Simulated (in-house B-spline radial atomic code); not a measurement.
Configurations of Rn³⁺, with energies counted from [Xe] 4f14 5d10 6s2 6p3. Level of theory: Dirac-Hartree-Fock, average of configuration, Fermi nucleus of rms radius 5.6915 fm; calculated with a B-spline radial code for spherical atoms. Energies include first-order Breit, QED and recoil terms.

Occupations are held fixed; configurations that lie above the ionisation limit could autoionise.

| configuration | E - E(ref) (eV) | highest orbital | its <r> (bohr) |
| --- | --- | --- | --- |
| [Xe] 4f14 5d10 5f1 6s2 6p2 | 21.429 | 5f7/2 | 2.604 |
| [Xe] 4f14 5d10 6s2 6p2 8s1 | 26.658 | 8s1/2 | 6.701 |
| [Xe] 4f14 5d10 6s1 6p3 6f1 | 44.89 | 6f7/2 | 5.83 |
| [Xe] 4f14 5d10 6s1 6p3 10d1 | 51.763 | 10d5/2 | 19.22 |
| [Xe] 4f14 5d10 6s1 6p3 10f1 | 52.835 | 10f7/2 | 25.26 |
| [Xe] 4f14 5d9 5f1 6s2 6p3 | 66.278 | 5f7/2 | 2.289 |
| [Xe] 4f14 5d9 6s2 6p3 10s1 | 79.805 | 10s1/2 | 14.43 |
| [Xe] 4f14 5d9 6s2 6p3 8g1 | 82.06 | 8g7/2 | 21.24 |
| [Kr] 4d9 4f14 5s2 5p6 5d10 6s2 6p3 10s1 | 581.68 | 10s1/2 | 14.39 |
| [Kr] 4d9 4f14 5s2 5p6 5d10 6s2 6p3 8f1 | 582.04 | 8f7/2 | 13.8 |

(1) Order these further configurations by energy, lowest first.
A. [Xe] 4f14 5d9 6s2 6p3 9s1
B. [Xe] 4f13 5d10 6s2 6p3 8s1
C. [Xe] 4f14 5d10 6s1 6p3 7g1
D. [Xe] 4f14 5d9 6s2 6p3 7g1
E. [Xe] 4f14 5d10 6s1 6p3 8f1

(2) How far above the reference does [Kr] 4d9 4f14 5s2 5p6 5d10 6s2 6p3 8g1 lie?

(3) How far above the reference does [Xe] 4f13 5d10 6s2 6p3 9s1 lie?

(4) How far above the reference does [Kr] 4d9 4f14 5s2 5p6 5d10 6s2 6p3 8s1 lie?

Results:

(1) E (50.648 eV), C (51.407 eV), A (77.376 eV), D (81.01 eV), B (253.38 eV).

(2) 583.95 eV; its least bound orbital is 8g7/2 with <r> = 21.25 bohr.

(3) 257.86 eV; its least bound orbital is 9s1/2 with <r> = 10.11 bohr.

(4) 574.76 eV; its least bound orbital is 8s1/2 with <r> = 6.584 bohr.

Run times: 21 timed runs behind this took 1.6 to 4.4 s of wall time each (median 1.8 s), on one thread (processor not recorded).
